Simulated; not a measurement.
Reactions of `[Cl][Ga]([Cl])[Br]`.

Program: an electronic-structure code. Geometries: PBE0-D4/def2-TZVP. ΔE: electronic, gas phase. CCSD(T)/CBS adds triple-zeta CCSD(T) − MP2 to the extrapolated MP2 energy (def2 sets, frozen cores). This one scheme is used for every species. Elements past krypton have def2 core potentials. For Br, Ga, Ge, In, K, Li, Mo, V, Zr outer-core shells are correlated without core-valence functions, which leaves a few kJ/mol of doubt a bond. Scalar relativity is left out up to krypton. Each species was taken in one conformer, which may not be the lowest.

| reaction | CCSD(T)/CBS(def2) (kcal/mol) |
| --- | --- |
| `[Cl][Ga]([Cl])[Br]` + `CC(C)[NH][Zr]([F])([F])[F]` → `CC(C)[NH][Ga]([Cl])[Cl]` + `[F][Zr]([F])([F])[Br]` | -3.9 |
| `[Cl][Ga]([Cl])[Br]` + `[LiH]` → `[Cl][GaH][Br]` + `[Li][Cl]` | -36.8 |
| `[Cl][Ga]([Cl])[Br]` + `[K][Br]` → `[Cl][Ga]([Br])[Br]` + `[Cl][K]` | ? |
| `[Cl][Ga]([Cl])[Br]` + `[CH3][Mo]([NH2])(=[S])=[S]` → `[NH2][Ga]([Cl])[Br]` + `[CH3][Mo](=[S])(=[S])[Cl]` | 1.8 |
| `[Cl][Ga]([Cl])[Br]` + `[CH3][InH][C]#N` → `N#[C][Ga]([Cl])[Cl]` + `[CH3][InH][Br]` | -2.6 |
| `[Cl][Ga]([Cl])[Br]` + `COC(C)(C)C` → `CC(C)(C)[O][Ga]([Cl])[Cl]` + `CBr` | 6.3 |
| `[Cl][Ga]([Cl])[Br]` + `[SiH3][SiH3]` → `[Cl][GaH][Cl]` + `[SiH3][SiH2]Br` | ? |
| `[Cl][Ga]([Cl])[Br]` + NH₃ → `[NH2][Ga]([Cl])[Cl]` + HBr | ? |
| `[Cl][Ga]([Cl])[Br]` + `N[CH](O)[GeH3]` → `[NH2][Ga]([Cl])[Br]` + `O[CH](Cl)[GeH3]` | 8.8 |
| `[Cl][Ga]([Cl])[Br]` + `[NH]=[V]([NH2])([OH])[Cl]` → `[OH][Ga]([Cl])[Br]` + `[NH]=[V]([NH2])([Cl])[Cl]` | 4.4 |

Question: Fill in the missing values. (Estimate.)

Answer: the program gave: `[Cl][Ga]([Cl])[Br]` + `[K][Br]` → `[Cl][Ga]([Br])[Br]` + `[Cl][K]`: +1.8 kcal/mol; `[Cl][Ga]([Cl])[Br]` + `[SiH3][SiH3]` → `[Cl][GaH][Cl]` + `[SiH3][SiH2]Br`: +5.7 kcal/mol; `[Cl][Ga]([Cl])[Br]` + NH₃ → `[NH2][Ga]([Cl])[Cl]` + HBr: +17.6 kcal/mol.

Largest T1 diagnostic: 0.030, for `[NH]=[V]([NH2])([OH])[Cl]`, so its coupled-cluster energy is less sure.

Wall times of runs on species here (2 to 18 atoms): PBE0-D4/def2-TZVP relaxation (30 runs), 0.46 s to 1.7 min each on 2 to 4 threads, plus one NVIDIA H100 GPU for 5 of the runs; PBE0-D4/def2-TZVP vibrational analysis (26 runs), 1.3 s to 4.8 min each on 2 to 4 threads, plus one NVIDIA H100 GPU for 2 of the runs. They ran on various AMD EPYC and Arm Neoverse processors (where recorded). Some hosts and some GPUs were shared, so the times are rough. The program was a development build.
